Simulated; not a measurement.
Reactions of C₂H₉NOSi, SMILES `CN[SiH2]OC`.

Program: an electronic-structure code. Geometries: PBE0-D4/def2-TZVP. ΔE: electronic, gas phase. CCSD(T)/CBS adds triple-zeta CCSD(T) − MP2 to the extrapolated MP2 energy (def2 sets, frozen cores). This one scheme is used for every species. DFT in def2-TZVPP. Each species was taken in one conformer, which may not be the lowest. Close contacts that the SMILES don't draw, and that count in the energies: H···Al 1.95 Å in `BN[CH]1[CH2][AlH]1`.

| reaction | CCSD/CBS(def2) (kJ/mol) | B2PLYP (kJ/mol) |
| --- | --- | --- |
| `CN[SiH2]OC` + H₂ → CH₄ + `CO[SiH2]N` | -112 | -113 |
| `CN[SiH2]OC` + HCl → `CN[SiH2]Cl` + CH₃OH | -4 | -4 |
| `CN[SiH2]OC` + `OCN[SiH2]O` → `CO[SiH2]N[SiH2]O` + `CNCO` | -14 | -11 |
| `CN[SiH2]OC` + `BN[CH]1[CH2][AlH]1` → `BN[SiH2]NC` + `CO[CH]1[CH2][AlH]1` | 87 | 83 |

Question: Give the CCSD(T)/CBS values in the same order. (Best estimate.)

Answer: The calculation gave: -109, -4, -14, 89 kJ/mol.

Largest T1 diagnostic: 0.014, for `BN[CH]1[CH2][AlH]1`.

Wall times of runs on species here: PBE0-D4/def2-TZVP vibrational analysis (7 runs), 0.15 s to 2.5 min each. They ran on 2 to 4 threads of Arm Neoverse V1 (where recorded). Some shared hosts; development build.
